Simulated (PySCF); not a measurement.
PySCF input file for aminoborane (BH₄N), SMILES NB, HF/def2-TZVPD. Coordinates come from a PBE-D3(BJ)/def2-TZVP optimisation.

```python
import numpy as np
from pyscf import gto, scf, dft, lo
from pyscf.data import radii
from pyscf.prop.polarizability import rks as pol

mol = gto.M(
    atom='''
    B     0.00000000    0.00000000   -0.78068528
    N     0.00000000    0.00000000    0.61209494
    H     0.00000000    1.05360592   -1.36077075
    H     0.00000000   -1.05360593   -1.36077074
    H     0.00000000   -0.84761029    1.17015167
    H     0.00000000    0.84761029    1.17015166
    ''',
    basis='def2-TZVPD',
    charge=0,
    spin=0,
    symmetry=True,
    max_memory=1600,
    verbose=4,
)
mf = scf.RHF(mol).density_fit(auxbasis='def2-universal-jkfit')
mf.conv_tol = 1e-10
mf.max_cycle = 100
mf.kernel()
mf.analyze()

# [left out here: the lines that compute and print the populations, bond orders and multipoles]
```

Output:

```
PySCF version 2.14.0

[INPUT] verbose = 4
[INPUT] num. atoms = 6
[INPUT] num. electrons = 16
[INPUT] charge = 0
[INPUT] spin (= nelec alpha-beta = 2S) = 0
[INPUT] symmetry True subgroup None
[INPUT] Mole.unit = angstrom
[INPUT] Symbol           X                Y                Z      unit          X                Y                Z       unit  Magmom
[INPUT]  1 B      0.000000000000   0.000000000000  -0.780685280000 AA    0.000000000000   0.000000000000  -1.475281368679 Bohr   0.0
[INPUT]  2 N      0.000000000000   0.000000000000   0.612094940000 AA    0.000000000000   0.000000000000   1.156691798832 Bohr   0.0
[INPUT]  3 H      0.000000000000   1.053605920000  -1.360770750000 AA    0.000000000000   1.991026632020  -2.571484035819 Bohr   0.0
[INPUT]  4 H      0.000000000000  -1.053605930000  -1.360770740000 AA    0.000000000000  -1.991026650918  -2.571484016922 Bohr   0.0
[INPUT]  5 H      0.000000000000  -0.847610290000   1.170151670000 AA    0.000000000000  -1.601751308463   2.211266180502 Bohr   0.0
[INPUT]  6 H      0.000000000000   0.847610290000   1.170151660000 AA    0.000000000000   1.601751308463   2.211266161605 Bohr   0.0

nuclear repulsion = 32.1127414358115
point group symmetry = C2v
symmetry origin: [ 0.00000000e+00 -1.18107883e-09  2.36215764e-09]
symmetry axis x: [1. 0. 0.]
symmetry axis y: [0.00000000e+00 1.00000000e+00 6.39216143e-10]
symmetry axis z: [ 0.00000000e+00 -6.39216143e-10  1.00000000e+00]
num. orbitals of irrep A1 = 48
num. orbitals of irrep A2 = 12
num. orbitals of irrep B1 = 20
num. orbitals of irrep B2 = 30
number of shells = 46
number of NR pGTOs = 148
number of NR cGTOs = 110
basis = def2-TZVPD
ecp = {}


******** <class 'pyscf.df.df_jk.DFSymAdaptedRHF'> ********
method = DFSymAdaptedRHF
initial guess = minao
damping factor = 0
level_shift factor = 0
DIIS = <class 'pyscf.scf.diis.CDIIS'>
diis_start_cycle = 1
diis_space = 8
diis_damp = 0
SCF conv_tol = 1e-10
SCF conv_tol_grad = None
SCF max_cycles = 100
direct_scf = False
Freeze 0 electrons in irreps []
    16 free electrons in irreps A1 A2 B1 B2
Set gradient conv threshold to 1e-05
Initial guess from minao.
******** <class 'pyscf.df.df.DF'> ********
auxbasis = def2-universal-jkfit
init E= -81.5163225009488
HOMO (B1) = -0.340881995102657  LUMO (A1) = 0.0432572251867409  gap/eV = 10.45296
cycle= 1 E= -81.5032746742771  delta_E= 0.013  |g|= 0.254  |ddm|= 1.47
HOMO (B1) = -0.43809017440069  LUMO (A1) = 0.0515676005528256  gap/eV = 13.32427
cycle= 2 E= -81.5255330450345  delta_E= -0.0223  |g|= 0.0652  |ddm|= 0.271
HOMO (B1) = -0.448206504622588  LUMO (A1) = 0.0518038599306418  gap/eV = 13.60598
cycle= 3 E= -81.5271081831155  delta_E= -0.00158  |g|= 0.028  |ddm|= 0.0799
HOMO (B1) = -0.43760656824997  LUMO (A1) = 0.0521281428997078  gap/eV = 13.32636
cycle= 4 E= -81.527305398306  delta_E= -0.000197  |g|= 0.00564  |ddm|= 0.02
HOMO (B1) = -0.438941568739379  LUMO (A1) = 0.0521008926640825  gap/eV = 13.36195
cycle= 5 E= -81.5273157678363  delta_E= -1.04e-05  |g|= 0.000992  |ddm|= 0.00536
HOMO (B1) = -0.439005230295809  LUMO (A1) = 0.0520944122308613  gap/eV = 13.36350
cycle= 6 E= -81.5273163774874  delta_E= -6.1e-07  |g|= 0.000265  |ddm|= 0.00137
HOMO (B1) = -0.4389566959984  LUMO (A1) = 0.0520972047300496  gap/eV = 13.36226
cycle= 7 E= -81.5273164377989  delta_E= -6.03e-08  |g|= 8.43e-05  |ddm|= 0.000457
HOMO (B1) = -0.438959796261877  LUMO (A1) = 0.0520967584700482  gap/eV = 13.36233
cycle= 8 E= -81.5273164425912  delta_E= -4.79e-09  |g|= 2.03e-05  |ddm|= 0.000145
HOMO (B1) = -0.438960757484322  LUMO (A1) = 0.0520967590481707  gap/eV = 13.36236
cycle= 9 E= -81.5273164429323  delta_E= -3.41e-10  |g|= 3.59e-06  |ddm|= 4.69e-05
HOMO (B1) = -0.438961124190485  LUMO (A1) = 0.0520967787691919  gap/eV = 13.36237
cycle= 10 E= -81.5273164429412  delta_E= -8.84e-12  |g|= 5.99e-07  |ddm|= 6.71e-06
HOMO (B1) = -0.438961117999077  LUMO (A1) = 0.0520967859207513  gap/eV = 13.36237
Extra cycle  E= -81.5273164429412  delta_E=    0  |g|= 2.47e-07  |ddm|= 9.62e-07
converged SCF energy = -81.5273164429412
**** SCF Summaries ****
Total Energy =                         -81.527316442941157
Nuclear Repulsion Energy =              32.112741435811465
One-electron Energy =                 -172.975507172741601
Two-electron Energy =                   59.335449293988972
Two-electron Coulomb Energy =           71.276171613977468
DFT Exchange-Correlation Energy =      -11.940722319988495
HOMO-LUMO gap [eV] =                    13.362366181734521
Wave-function symmetry = A1
occupancy for each irrep:     A1   A2   B1   B2
                               5    0    1    2
**** MO energy ****
MO #1 (A1 #1), energy= -15.5581913899856 occ= 2
MO #2 (A1 #2), energy= -7.5860603181572 occ= 2
MO #3 (A1 #3), energy= -1.15751926375058 occ= 2
MO #4 (A1 #4), energy= -0.715429989032444 occ= 2
MO #5 (B2 #1), energy= -0.68029255442404 occ= 2
MO #6 (A1 #5), energy= -0.552743193927485 occ= 2
MO #7 (B2 #2), energy= -0.463106334924137 occ= 2
[...]
MO #58 (B2 #16), energy= 1.46361813010818 occ= 0
MO #59 (A2 #6), energy= 1.499909978874 occ= 0
MO #60 (B1 #11), energy= 1.56579059473707 occ= 0
MO #61 (B2 #17), energy= 1.59688340984917 occ= 0
MO #62 (A1 #28), energy= 1.59726410124073 occ= 0
MO #63 (A1 #29), energy= 1.68058848242367 occ= 0
MO #64 (B1 #12), energy= 1.82233099460663 occ= 0
MO #65 (A2 #7), energy= 1.8819790225738 occ= 0
MO #66 (A1 #30), energy= 1.90804685546817 occ= 0
MO #67 (B2 #18), energy= 2.05895052269245 occ= 0
MO #68 (B1 #13), energy= 2.11226901771285 occ= 0
MO #69 (A1 #31), energy= 2.1565968811795 occ= 0
MO #70 (B2 #19), energy= 2.16712103827039 occ= 0
MO #71 (A2 #8), energy= 2.19981117140538 occ= 0
MO #72 (A1 #32), energy= 2.25041113059626 occ= 0
MO #73 (B2 #20), energy= 2.2555670862878 occ= 0
MO #74 (A1 #33), energy= 2.28062308896081 occ= 0
MO #75 (B1 #14), energy= 2.34612216475727 occ= 0
MO #76 (B2 #21), energy= 2.39839340680671 occ= 0
MO #77 (A2 #9), energy= 2.47870093019839 occ= 0
MO #78 (A1 #34), energy= 2.49925604585846 occ= 0
MO #79 (B1 #15), energy= 2.5307360166311 occ= 0
MO #80 (A1 #35), energy= 2.53784686640749 occ= 0
MO #81 (B1 #16), energy= 2.63351914247772 occ= 0
MO #82 (A2 #10), energy= 2.80586755955622 occ= 0
MO #83 (B2 #22), energy= 2.8572527494608 occ= 0
MO #84 (B1 #17), energy= 2.87828997825373 occ= 0
MO #85 (A1 #36), energy= 2.9155275337804 occ= 0
MO #86 (A1 #37), energy= 2.99793706808715 occ= 0
MO #87 (B2 #23), energy= 3.07362947552567 occ= 0
MO #88 (B2 #24), energy= 3.19105399159879 occ= 0
MO #89 (A1 #38), energy= 3.20097954894086 occ= 0
MO #90 (A1 #39), energy= 3.37234924954628 occ= 0
MO #91 (B2 #25), energy= 3.42678428168756 occ= 0
MO #92 (A1 #40), energy= 3.46519369575236 occ= 0
MO #93 (B2 #26), energy= 3.60391464145487 occ= 0
MO #94 (A1 #41), energy= 3.74401592559787 occ= 0
MO #95 (B2 #27), energy= 3.87608839553002 occ= 0
MO #96 (A1 #42), energy= 4.11479429511049 occ= 0
MO #97 (B1 #18), energy= 4.64110108130697 occ= 0
MO #98 (A2 #11), energy= 4.81377659927399 occ= 0
MO #99 (B1 #19), energy= 4.96793398538437 occ= 0
MO #100 (A1 #43), energy= 5.10305075012676 occ= 0
MO #101 (A2 #12), energy= 5.18068342836123 occ= 0
MO #102 (B2 #28), energy= 5.3292541405027 occ= 0
MO #103 (A1 #44), energy= 5.34269620741571 occ= 0
MO #104 (B1 #20), energy= 5.34820996762481 occ= 0
MO #105 (B2 #29), energy= 5.4833284653302 occ= 0
MO #106 (A1 #45), energy= 5.61538517653281 occ= 0
MO #107 (B2 #30), energy= 5.7629928430352 occ= 0
MO #108 (A1 #46), energy= 6.27209943648522 occ= 0
MO #109 (A1 #47), energy= 15.833346793959 occ= 0
MO #110 (A1 #48), energy= 33.4336089847493 occ= 0
 ** Mulliken pop on meta-lowdin orthogonal AOs  **
 ** Mulliken pop  **
pop of  0 B 1s            1.99993
pop of  0 B 2s            0.84510
pop of  0 B 3s            0.00354
pop of  0 B 4s            0.00029
pop of  0 B 5s            0.00043
pop of  0 B 6s            0.00008
pop of  0 B 2px           0.31764
pop of  0 B 2py           0.97889
pop of  0 B 2pz           0.75496
pop of  0 B 3px           0.00010
pop of  0 B 3py           0.00564
pop of  0 B 3pz           0.00798
pop of  0 B 4px           0.00018
pop of  0 B 4py           0.00000
pop of  0 B 4pz           0.00179
pop of  0 B 3dxy          0.00000
pop of  0 B 3dyz          0.00213
pop of  0 B 3dz^2         0.00321
pop of  0 B 3dxz          0.00625
pop of  0 B 3dx2-y2       0.00239
pop of  0 B 4dxy          0.00000
pop of  0 B 4dyz          0.00059
pop of  0 B 4dz^2         0.00009
pop of  0 B 4dxz          0.00019
pop of  0 B 4dx2-y2       0.00026
pop of  0 B 5dxy          0.00000
pop of  0 B 5dyz          0.00026
pop of  0 B 5dz^2         0.00045
pop of  0 B 5dxz          0.00092
pop of  0 B 5dx2-y2       0.00006
pop of  0 B 4f-3          0.00011
pop of  0 B 4f-2          0.00000
pop of  0 B 4f-1          0.00015
pop of  0 B 4f+0          0.00037
pop of  0 B 4f+1          0.00002
pop of  0 B 4f+2          0.00021
pop of  0 B 4f+3          0.00003
pop of  1 N 1s            1.99999
pop of  1 N 2s            1.24169
pop of  1 N 3s            0.00157
pop of  1 N 4s            0.00148
pop of  1 N 5s            0.00014
pop of  1 N 6s            0.00021
pop of  1 N 2px           1.65375
pop of  1 N 2py           1.22371
pop of  1 N 2pz           1.32221
pop of  1 N 3px           0.01108
pop of  1 N 3py           0.00198
pop of  1 N 3pz           0.00085
pop of  1 N 4px           0.00008
pop of  1 N 4py           0.00132
pop of  1 N 4pz           0.00085
pop of  1 N 3dxy          0.00000
pop of  1 N 3dyz          0.00149
pop of  1 N 3dz^2         0.00203
pop of  1 N 3dxz          0.00001
pop of  1 N 3dx2-y2       0.00208
pop of  1 N 4dxy          0.00000
pop of  1 N 4dyz          0.00090
pop of  1 N 4dz^2         0.00015
pop of  1 N 4dxz          0.00040
pop of  1 N 4dx2-y2       0.00008
pop of  1 N 5dxy          0.00000
pop of  1 N 5dyz          0.00043
pop of  1 N 5dz^2         0.00003
pop of  1 N 5dxz          0.00097
pop of  1 N 5dx2-y2       0.00035
pop of  1 N 4f-3          0.00026
pop of  1 N 4f-2          0.00000
pop of  1 N 4f-1          0.00014
pop of  1 N 4f+0          0.00093
pop of  1 N 4f+1          0.00021
pop of  1 N 4f+2          0.00074
pop of  1 N 4f+3          0.00018
pop of  2 H 1s            1.02382
pop of  2 H 2s            0.00323
pop of  2 H 3s            0.00033
pop of  2 H 2px           0.00004
pop of  2 H 2py           0.00128
pop of  2 H 2pz           0.00129
pop of  2 H 3px           0.00000
pop of  2 H 3py           0.00056
pop of  2 H 3pz           0.00100
pop of  3 H 1s            1.02382
pop of  3 H 2s            0.00323
pop of  3 H 3s            0.00033
pop of  3 H 2px           0.00004
pop of  3 H 2py           0.00128
pop of  3 H 2pz           0.00129
pop of  3 H 3px           0.00000
pop of  3 H 3py           0.00056
pop of  3 H 3pz           0.00100
pop of  4 H 1s            0.75025
pop of  4 H 2s            0.00494
pop of  4 H 3s            0.00329
pop of  4 H 2px           0.00307
pop of  4 H 2py           0.00118
pop of  4 H 2pz           0.00055
pop of  4 H 3px           0.00088
pop of  4 H 3py           0.00058
pop of  4 H 3pz           0.00044
pop of  5 H 1s            0.75025
pop of  5 H 2s            0.00494
pop of  5 H 3s            0.00329
pop of  5 H 2px           0.00307
pop of  5 H 2py           0.00118
pop of  5 H 2pz           0.00055
pop of  5 H 3px           0.00088
pop of  5 H 3py           0.00058
pop of  5 H 3pz           0.00044
 [note: PySCF takes these on meta-Lowdin orbitals]
 ** Mulliken atomic charges  **
charge of    0B =      0.06575
charge of    1N =     -0.47230
charge of    2H =     -0.03154
charge of    3H =     -0.03154
charge of    4H =      0.23482
charge of    5H =      0.23482
Dipole moment(X, Y, Z, Debye):  0.00000, -0.00000,  1.66832
Mulliken charges [ 0.0651 -0.4069 -0.0132 -0.0132  0.1841  0.1841] spin [0. 0. 0. 0. 0. 0.]
lowdin charges [-0.1861  0.0322  0.0102  0.0102  0.0667  0.0667] spin [0. 0. 0. 0. 0. 0.]
meta_lowdin charges [ 0.0657 -0.4723 -0.0315 -0.0315  0.2348  0.2348] spin [0. 0. 0. 0. 0. 0.]
IAO charges [ 0.1229 -0.596  -0.0355 -0.0355  0.272   0.272 ] spin [0. 0. 0. 0. 0. 0.]
bond order B1-N2: Mayer 1.423, Wiberg (Lowdin) 1.936
bond order B1-H3: Mayer 0.964, Wiberg (Lowdin) 0.866
bond order N2-H3: Mayer 0.027, Wiberg (Lowdin) 0.214
bond order B1-H4: Mayer 0.964, Wiberg (Lowdin) 0.866
bond order N2-H4: Mayer 0.027, Wiberg (Lowdin) 0.214
bond order H3-H4: Mayer -0.015, Wiberg (Lowdin) 0.133
bond order B1-H5: Mayer 0.003, Wiberg (Lowdin) 0.219
bond order N2-H5: Mayer 1.011, Wiberg (Lowdin) 1.014
bond order B1-H6: Mayer 0.003, Wiberg (Lowdin) 0.219
bond order N2-H6: Mayer 1.011, Wiberg (Lowdin) 1.014
bond order H5-H6: Mayer -0.004, Wiberg (Lowdin) 0.113
dipole / D [ 0.     -0.      1.6683] traceless quadrupole (Buckingham) / D A [[-1.6401  0.      0.    ]
 [ 0.      0.8672 -0.    ]
 [ 0.     -0.      0.7729]]
ESP charges [ 0.4383 -0.9777 -0.1275 -0.1275  0.3971  0.3971]
Isotropic polarizability 24.8122455969
Polarizability anisotropy 7.29276863302
```

Self-consistency was reached.

Cost: about 3 core-seconds (a rough figure).
